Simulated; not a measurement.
Values are calculated unless marked as measured or tabulated.
Q: Th I, configuration [Rn] 5f0.5 6d1.5 7s2 (fractional occupations, a model configuration). Level of theory: non-relativistic Kohn-Sham, PBE, spin-polarised, spherical densities, point nucleus; open shells are filled with parallel spins first (spin-orbit coupling, left out, can overturn this in heavy ions); relativity is left out, which matters for an element this heavy (a radial shooting solver on a logarithmic mesh with Libxc functionals). Some entries of the table are withheld. Estimate them.

orbital,occ.,eigenvalue (eV),<r^2> (bohr^2)
1s down,1,-95960.94,0.0003772
1s up,1,-95960.94,0.0003772
2s up,1,-16559.07,0.005804
2s down,1,-16559.04,0.005804
2p up,3,-16006.94,0.004264
2p down,3,-16006.92,0.004264
3s up,1,-4137.057,0.03511
3s down,1,-4136.990,0.03511
3p up,3,-3868.570,0.03207
3p down,3,-3868.509,0.03207
3d up,5,-3367.121,0.02433
3d down,5,-3367.067,0.02433
4s up,1,-1027.434,0.1594
4s down,1,-1027.396,0.1594
4p up,3,-904.7293,0.1605
4p down,3,-904.6890,0.1605
4d up,5,-676.4012,0.1606
4d down,5,-676.3514,0.1606
4f up,7,-361.3774,0.1549
4f down,7,-361.3093,0.1548
5s up,1,-223.1754,0.6888
5s down,1,-222.8905,0.6884
5p up,3,-176.7256,0.7570
5p down,3,-176.4256,0.7565
5d up,5,-96.2664,0.9662
5d down,5,-95.9279,0.9648
6s up,1,-35.2193,3.401
6s down,1,-34.5079,3.380
6p up,3,-22.2948,4.318
6p down,3,-21.4977,4.296
5f up,0.5,-8.9466,2.442
5f down,0,-8.4072,2.405
6d up,1.5,(1),(2)
6d down,0,(3),(4)
7s up,1,-3.6290,(5)
7s down,1,-3.2464,(6)

A: 
(1) 6d up eigenvalue (eV): -4.5109
(2) 6d up <r^2> (bohr^2): 10.03
(3) 6d down eigenvalue (eV): -3.7171
(4) 6d down <r^2> (bohr^2): 10.75
(5) 7s up <r^2> (bohr^2): 24.26
(6) 7s down <r^2> (bohr^2): 26.03

Run time: the calculation behind this took 0.28 s (wall time) on one thread (processor not recorded).
